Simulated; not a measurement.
Reactions of AlF3 (`[F][Al]([F])[F]`).

Gas-phase electronic energies from the program, PBE0-D4/def2-TZVP geometries. CCSD(T)/CBS adds triple-zeta CCSD(T) − MP2 to the extrapolated MP2 energy (def2 sets, frozen cores). Small cases extrapolate CCSD(T) itself. DFT in def2-TZVPP. B3LYP here is the variant with VWN-RPA as its local correlation; programs differ in this. Open shells (•) are unrestricted, without spin–orbit coupling. Spin–orbit coupling would lower the free atoms: a little for Al, F. Elements past krypton have def2 core potentials. Bonds to Br, I are less sure, by a few kJ/mol each and by 10 to 20 or more in all where they break to atoms, as the def2 sets lack core-valence functions. Scalar relativity is left out up to krypton. One conformer a species, not always the lowest. Close contacts that the SMILES don't draw, and that count in the energies: F···Al 2.03 Å in `[F][Al]([F])[O]CC(F)(F)F`; Al···F 1.99 Å in `[F][Al]([F])[S][AlH2]`.

| reaction | ωB97M-V (eV) | PBE-D4 (eV) | B3LYP-D4 (eV) | CCSD(T)/CBS(def2) (eV) |
| --- | --- | --- | --- | --- |
| `[F][Al]([F])[F]` + HCl → `[F][Al]([F])[Cl]` + H–F | 0.20 | 0.17 | 0.23 | 0.19 |
| `[F][Al]([F])[F]` + H₂S → `[F][Al]([F])[SH]` + H–F | 0.64 | 0.54 | 0.67 | 0.64 |
| `[F][Al]([F])[F]` + `OCC(F)(F)F` → `[F][Al]([F])[O]CC(F)(F)F` + H–F | 0.29 | 0.32 | 0.33 | 0.30 |
| `[F][Al]([F])[F]` + HBr → `[F][Al]([F])[Br]` + H–F | 0.21 | 0.17 | 0.25 | 0.19 |
| `[F][Al]([F])[F]` + CH₃OH → `C[O][Al]([F])[F]` + H–F | 0.46 | 0.45 | 0.44 | 0.46 |
| `[F][Al]([F])[F]` + CH₃SH → `C[S][Al]([F])[F]` + H–F | 0.71 | 0.59 | 0.72 | 0.70 |
| `[F][Al]([F])[F]` + `CCC[S][AlH2]` → `[F][Al]([F])[S][AlH2]` + `CCCF` | 0.49 | 0.51 | 0.62 | 0.65 |
| `[F][Al]([F])[F]` → Al• + 3 F• | 18.28 | 18.48 | 18.06 | 18.67 |
| `[F][Al]([F])[F]` + HI → `[F][Al]([F])[I]` + H–F | 0.32 | 0.24 | 0.35 | 0.28 |
| `[F][Al]([F])[F]` + `NC([SiH3])S` → `[NH2][Al]([F])[F]` + `FC([SiH3])S` | 0.91 | 0.87 | 0.89 | 1.03 |

Largest T1 diagnostic: 0.018, for Al•.

Extrapolated directly: `[F][Al]([F])[F]` + HCl → `[F][Al]([F])[Cl]` + H–F; `[F][Al]([F])[F]` → Al• + 3 F•.

Wall times of runs on species here (2 to 14 atoms): PBE0-D4/def2-TZVPP single point (22 runs), 0.15 to 13 s each on 2 to 4 threads, plus one NVIDIA H100 GPU for one of the runs; PBE0-D4/def2-TZVP vibrational analysis (18 runs), 1.2 s to 4.4 min each on 2 to 4 threads. They ran on various AMD EPYC, Arm Neoverse and Intel Xeon processors (where recorded). Some hosts and some GPUs were shared, so the times are rough. The program was a development build.
